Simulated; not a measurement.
Values are calculated unless marked as measured or tabulated.
All-electron atom: Fr in [Rn] 7s1 (the NIST ground configuration). Level of theory: scalar-relativistic Kohn-Sham, PBE, spin-polarised, spherical densities, finite nucleus; open shells are filled with parallel spins first (spin-orbit coupling, left out, can overturn this in heavy ions); Fermi nuclear charge, rms radius 5.6951 fm (a radial shooting solver on a logarithmic mesh with Libxc functionals).

Local quantities along the radius. ELF = 1/(1 + alpha^2) is the electron localisation function; alpha = (tau - tau_W)/tau_unif compares the Pauli kinetic energy density with that of the uniform gas (summed over spins); r v_xc is r times the local exchange-correlation potential of spin up (hartree bohr); -r V(r) is the screened charge that the Kohn-Sham potential of spin up presents (atomic units); 4 pi r^2 rho is in e/bohr. tau is taken from the large components.

r (bohr)     ELF      alpha   r v_xc  -r V(r)  4 pi r^2 rho
0.0008021  1.000    0.02033  -0.1446    86.59         12.17
0.001114   0.999    0.02268  -0.1649    86.39         19.16
0.001546   0.999    0.02639  -0.1936    86.12         29.51
0.002146   0.999    0.03243  -0.2317    85.76         44.08
0.002979   0.998    0.04282  -0.2791    85.26         63.16
0.004135   0.996    0.06211  -0.3343    84.58         85.49
0.00574    0.990     0.1017  -0.3935    83.66         107.1
0.007969   0.964     0.1931  -0.4496    82.44         121.4
0.01106    0.847     0.4253  -0.4935    80.83         122.2
0.01536    0.523     0.9551  -0.5217    78.73         112.6
0.02132    0.334      1.411  -0.5539    76.03         110.9
0.02959    0.514     0.9720  -0.6808    72.68         134.7
0.04108    0.734     0.6024  -0.8378    68.52         165.3
0.05703    0.631     0.7649  -0.9020    63.44         157.2
0.07917    0.352      1.357  -0.9041    57.43         132.4
0.1099     0.580     0.8504   -1.116    50.67         152.4
0.1526     0.678     0.6894   -1.238    43.22         146.0
0.2118     0.302      1.521   -1.118    35.31         96.16
0.294      0.613     0.7943   -1.404    27.54         108.8
0.4081     0.662     0.7143   -1.465    20.37         88.23
0.5665     0.317      1.469   -1.207    14.46         41.38
0.7865     0.620     0.7834   -1.315    9.934         30.85
1.092      0.526     0.9489   -1.213    6.391         17.70
1.516      0.382      1.271   -1.060    3.936         8.443
2.104      0.693     0.6653   -1.052    2.427         4.937
2.921      0.550     0.9054  -0.8743    1.466         1.914
4.054      0.212      1.929  -0.6771   0.9263        0.5326
5.628      0.762     0.5592  -0.6462   0.7311        0.2195
7.813      0.994    0.07533  -0.4782   0.4954       0.07437
10.85      1.000   0.008838  -0.3957   0.3972       0.01110
15.06      1.000  0.0008619  -0.1835   0.1835     0.0004815

On this mesh the ELF has minima near r = 0.021, 0.079, 0.21, 0.57, 1.3, 4.1 bohr, which separate the shells, and maxima near 0.041 (0.73), 0.13 (0.70), 0.35 (0.72), 0.93 (0.65), 2.5 (0.70).

Run time: the calculation behind this took 0.3 s (wall time) on one thread (processor not recorded).
